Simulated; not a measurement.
Al₂Cl₆, singlet, geometry from GFN2-xTB (such geometries of metal compounds can be far from the true shape), atoms displaced at random by about 0.1 Å a coordinate; HF/STO-3G.

The program was given this input:
Input:
```yaml
crystal:
  periodic: [false, false, false]
  atoms:
    - {symbol: Al, position_ang: [1.52791492, 0.09037856, 0.02583872]}
    - {symbol: Al, position_ang: [-1.81229173, -0.20070278, -0.08504022]}
    - {symbol: Cl, position_ang: [-0.06349918, 1.36317380, 0.18479475]}
    - {symbol: Cl, position_ang: [2.55888503, 0.01492678, 1.94007540]}
    - {symbol: Cl, position_ang: [2.40438780, -0.08398270, -1.83673054]}
    - {symbol: Cl, position_ang: [-0.05453245, -1.57560976, -0.35884307]}
    - {symbol: Cl, position_ang: [-2.52991823, 0.23445512, 1.70431254]}
    - {symbol: Cl, position_ang: [-2.43601899, 0.27656269, -1.75819703]}
basis:
  gaussian:
    orbitals: STO-3G
hamiltonian:
  xc: hf
relax: {f_tol: 0.002}
```

The log (banner, timings and long lists left out):

```
Functional definition: HF
900 factors; integrals over basis functions are off by at most 8.9e-6 eV
mean field evaluation 1: about -87236.6689 eV, gradient 3.3e1 eV
mean field evaluation 2: about -87236.7250 eV, gradient 3.3e1 eV
mean field evaluation 4: about -87241.3030 eV, gradient 7.4e-1 eV
mean field evaluation 8: about -87241.3058 eV, gradient 1.2e-5 eV
mean field -87241.30578415 eV, -3206.0588532867 hartree, gradient 1.5e-5 eV, S^2 0.000000; 0 other end points of the search recorded, 0 dependent functions left out
the calculation of the forces begins
reference -87241.30578415 eV, -3206.0588532867 hartree; 64, 64 occupied and 8, 8 virtual orbitals, 900 factors
relax step   1: F+E_penalty+E_count = -87241.30578415 eV  Δ(F+E_penalty+E_count) = +0.000e0 eV  max|allowed force component| = 7.137e0 eV/Å  Δτ_max = 0.0000 Å  (24 SCF iters, accepted)
these checks for a lower state are left out or cut short: starts, cluster_reference, orbital_swaps, neighbouring_geometries, increment
900 factors; integrals over basis functions are off by at most 1.3e-5 eV
mean field -87242.91345150 eV, -3206.1179339719 hartree, gradient 2.4e-5 eV, S^2 0.000000; 0 other end points of the search recorded, 0 dependent functions left out
the calculation of the forces begins
reference -87242.91345150 eV, -3206.1179339719 hartree; 64, 64 occupied and 8, 8 virtual orbitals, 900 factors
relax step   2: F+E_penalty+E_count = -87242.91345150 eV  Δ(F+E_penalty+E_count) = -1.608e0 eV  max|allowed force component| = 9.368e-1 eV/Å  Δτ_max = 0.1940 Å  (23 SCF iters, accepted)
these checks for a lower state are left out or cut short: starts, cluster_reference, orbital_swaps, neighbouring_geometries, increment
900 factors; integrals over basis functions are off by at most 1.1e-5 eV
mean field evaluation 16: about -87243.1324 eV, gradient 3.1e-1 eV
mean field -87243.19296704 eV, -3206.1282059787 hartree, gradient 1.9e-5 eV, S^2 0.000000; 0 other end points of the search recorded, 0 dependent functions left out
the calculation of the forces begins
reference -87243.19296704 eV, -3206.1282059787 hartree; 64, 64 occupied and 8, 8 virtual orbitals, 900 factors
relax step   3: F+E_penalty+E_count = -87243.19296704 eV  Δ(F+E_penalty+E_count) = -2.795e-1 eV  max|allowed force component| = 3.939e-1 eV/Å  Δτ_max = 0.1848 Å  (23 SCF iters, accepted)
these checks for a lower state are left out or cut short: starts, cluster_reference, orbital_swaps, neighbouring_geometries, increment
900 factors; integrals over basis functions are off by at most 1.2e-5 eV
mean field -87243.19905673 eV, -3206.1284297706 hartree, gradient 1.9e-5 eV, S^2 0.000000; 0 other end points of the search recorded, 0 dependent functions left out
the calculation of the forces begins
reference -87243.19905673 eV, -3206.1284297706 hartree; 64, 64 occupied and 8, 8 virtual orbitals, 900 factors
relax step   4: F+E_penalty+E_count = -87243.19905673 eV  Δ(F+E_penalty+E_count) = -6.090e-3 eV  max|allowed force component| = 5.191e-2 eV/Å  Δτ_max = 0.0229 Å  (18 SCF iters, accepted)
these checks for a lower state are left out or cut short: starts, cluster_reference, orbital_swaps, neighbouring_geometries, increment
900 factors; integrals over basis functions are off by at most 1.1e-5 eV
mean field -87243.19931774 eV, -3206.1284393624 hartree, gradient 1.9e-5 eV, S^2 0.000000; 0 other end points of the search recorded, 0 dependent functions left out
the calculation of the forces begins
reference -87243.19931774 eV, -3206.1284393624 hartree; 64, 64 occupied and 8, 8 virtual orbitals, 900 factors
relax step   5: F+E_penalty+E_count = -87243.19931774 eV  Δ(F+E_penalty+E_count) = -2.610e-4 eV  max|allowed force component| = 1.456e-2 eV/Å  Δτ_max = 0.0060 Å  (19 SCF iters, accepted)
these checks for a lower state are left out or cut short: starts, cluster_reference, orbital_swaps, neighbouring_geometries, increment
900 factors; integrals over basis functions are off by at most 1.1e-5 eV
mean field -87243.19935796 eV, -3206.1284408407 hartree, gradient 1.9e-5 eV, S^2 0.000000; 0 other end points of the search recorded, 0 dependent functions left out
the calculation of the forces begins
reference -87243.19935796 eV, -3206.1284408407 hartree; 64, 64 occupied and 8, 8 virtual orbitals, 900 factors
relax step   6: F+E_penalty+E_count = -87243.19935796 eV  Δ(F+E_penalty+E_count) = -4.023e-5 eV  max|allowed force component| = 1.516e-3 eV/Å  Δτ_max = 0.0018 Å  (19 SCF iters, accepted)
900 factors; integrals over basis functions are off by at most 1.1e-5 eV
mean field evaluation 32: about -87243.1399 eV, gradient 1.0e-1 eV
mean field -87243.19935796 eV, -3206.1284408407 hartree, gradient 1.9e-5 eV, S^2 0.000000; 1 other end points of the search recorded, 0 dependent functions left out
the calculation of the forces begins
reference -87243.19935796 eV, -3206.1284408407 hartree; 64, 64 occupied and 8, 8 virtual orbitals, 900 factors
Total energy: -87243.19935796 eV, -3206.1284408407 hartree
Atom 0 at     1.591231    -0.033199    -0.004646 Å, force    -0.001216    -0.000808    -0.000516 eV/Å
Atom 1 at    -1.692403     0.063052    -0.041081 Å, force    -0.001351     0.001516    -0.000695 eV/Å
Atom 2 at    -0.006782     1.531872     0.044820 Å, force    -0.000334     0.000006    -0.000324 eV/Å
Atom 3 at     2.552923    -0.140882     1.807743 Å, force     0.000738     0.000108     0.001048 eV/Å
Atom 4 at     2.595388     0.016207    -1.796466 Å, force     0.000302     0.000388    -0.000085 eV/Å
Atom 5 at    -0.094516    -1.501989    -0.088886 Å, force     0.001422    -0.001308    -0.000528 eV/Å
Atom 6 at    -2.698913     0.013154     1.749406 Å, force     0.000013     0.000252     0.000146 eV/Å
Atom 7 at    -2.652000     0.170987    -1.854680 Å, force     0.000427    -0.000154     0.000952 eV/Å
Dipole moment:     0.000308     0.000091     0.000588 e Å
```
